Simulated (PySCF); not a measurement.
# Substituent chemical shifts

Parent skeleton `[CH:1]1=[CH:2][CH2:3][GeH2:4][CH2:5]1`; one hydrogen on atom 3 is replaced by X. Hydrogens on one atom are averaged.

- PBE0-D3(BJ)/def2-SVP structure
- shieldings: GIAO PBE0/pcSseg-1
- code: PySCF 2.14.0 with density-fitted response routines
- relativity neglected, isolated molecule, equivalent nuclei averaged, one conformer

Chemical shifts δ = σref − σ; $^{13}$C (σref 184.41) and $^{1}$H (σref 31.27) against TMS; GeMe4 for $^{73}$Ge (σref 1330.28), all at this level.

Parent (X = H): C1 140.6, C2 140.6, C3 16.2, Ge4 -124.2, C5 16.2, H(C1) 6.09, H(C2) 6.09, H(C3) 1.72, H(Ge4) 4.29 ppm. Effects are Δδ = δ(X) − δ(H), positive for deshielding.

**Question.** Give Δδ (ppm) for X = NHCOCH3, OCHF2, CN, cPent.

**Answer.** 
```
      X                           SMILES    C1    C2     C3    Ge4    C5  H(C1)  H(C2)  H(C3)  H(Ge4)
NHCOCH3    CC(=O)N[C@@H]1C=C[CH2][GeH2]1  +4.6  -2.2  +27.5  +28.9  +1.3  +0.20  -0.14  +1.76   +0.38
  OCHF2     FC(F)O[C@@H]1C=C[CH2][GeH2]1  +2.9  +0.7  +57.7  +18.6  +0.7  +0.17  +0.18  +2.69   +0.19
     CN         N#C[C@H]1C=C[CH2][GeH2]1  +4.0  -4.1   +1.3  +34.3  +0.8  +0.17  -0.14  +0.93   +0.35
  cPent  C1=C[C@@H](C2CCCC2)[GeH2][CH2]1  -1.3  +4.8  +23.2  +11.5  +0.2  -0.06  +0.02  +0.00   -0.06
```

**Question.** Which position responds most, and to which substituents?

**Answer.** C3: from +1.3 ppm with CN to +57.7 ppm with OCHF2.

Time and hardware: 5 timed runs behind this (PBE0/pcSseg-1 NMR shielding; inputs of 13 to 26 atoms) needed 14 s to 1.8 min of wall time each (median 90 s), on one thread of Arm Neoverse N1 or Arm Neoverse V1. The hosts were shared with other jobs.
